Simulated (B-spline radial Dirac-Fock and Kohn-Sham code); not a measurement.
# Run log: Fr

ΔSCF core binding energies without Breit or QED terms, calculated with a radial atomic solver. Keys: rel is the Hamiltonian (dirac, or spin-free x2c and nr, where L3 and M5 stand for the whole 2p and 3d shells), method is hf or an exchange,correlation pair (spin-unpolarised, also for the hole states), nuc the nuclear model, radius_factor scales its radius, rmax is the box in bohr, h the logarithmic mesh step, order the B-spline order, points the quadrature points per cell, c_factor scales the speed of light, and damp, ndamp, maxit and tol steer the iteration. The run stops when the commutator error falls below 10·tol·max(1, Z/10), or the numerical noise floor, and the energy has settled to about 1e-8 Ha; the virial ratio is −V/T.

Input (task.json):

```json
{"items": [{"Z": 87, "q": 0, "cfg": [[1, 0, 2], [2, 0, 2], [2, 1, 6], [3, 0, 2], [3, 1, 6], [3, 2, 10], [4, 0, 2], [4, 1, 6], [4, 2, 10], [4, 3, 14], [5, 0, 2], [5, 1, 6], [5, 2, 10], [6, 0, 2], [6, 1, 6], [7, 0, 1]], "A": 223, "rrms": 5.6951, "do": "settings", "holes": ["K", "L3", "M5"],
  "settings": [{"rel": "dirac", "method": "hf", "nuc": "fermi", "radius_factor": 1.0, "rmax": 45.0, "h": 0.3, "order": 8, "points": 10, "c_factor": 1.0, "maxit": 60, "damp": 0.995, "ndamp": 100, "tol": 1e-08}]}]}
```

Command: `python xray2_run.py task.json out`

Ground-state iterations:

```
iter   energy (Ha)        error
   1   -24306.76161637  2.77e+00
   2   -24307.75994729  1.64e-01
   3   -24307.76307099  1.63e-01
   4   -24307.76614160  1.61e-01
   5   -24307.76916005  1.60e-01
   6   -24307.77212724  1.59e-01
   7   -24307.77504406  1.57e-01
   8   -24307.77791138  1.56e-01
   9   -24307.78073006  1.55e-01
  10   -24307.78350095  1.53e-01
  11   -24307.78622487  1.52e-01
  12   -24307.78890263  1.51e-01
  13   -24307.79153503  1.50e-01
  14   -24307.79412285  1.48e-01
  15   -24307.79666687  1.47e-01
  23   -24307.81553015  1.37e-01
  31   -24307.83199249  1.28e-01
  39   -24307.84636513  1.20e-01
  47   -24307.85891824  1.12e-01
  55   -24307.86988650  1.05e-01
  60   -24307.87602862  1.00e-01
```

The ground state had not converged after 60 iterations, with total energy -24307.87603 Ha, virial ratio 1.84177 and highest orbital energy -3.64 eV. ΔSCF binding energies: K (1s) 101741.4 eV, L3 (2p3/2) 15083.6 eV, M5 (3d5/2) 3009.5 eV (not all states converged, so these are not final).

Problem. One setting is unsound. Which, and why?

Solution. damp is so close to 1 that the orbitals hardly move in each step. With the default settings (Dirac Hartree-Fock): The ground state converged in 11 iterations, with total energy -24307.94850 Ha, virial ratio 1.84039 and highest orbital energy -3.61 eV. ΔSCF binding energies: K (1s) 101736.2 eV, L3 (2p3/2) 15079.6 eV, M5 (3d5/2) 3007.3 eV.
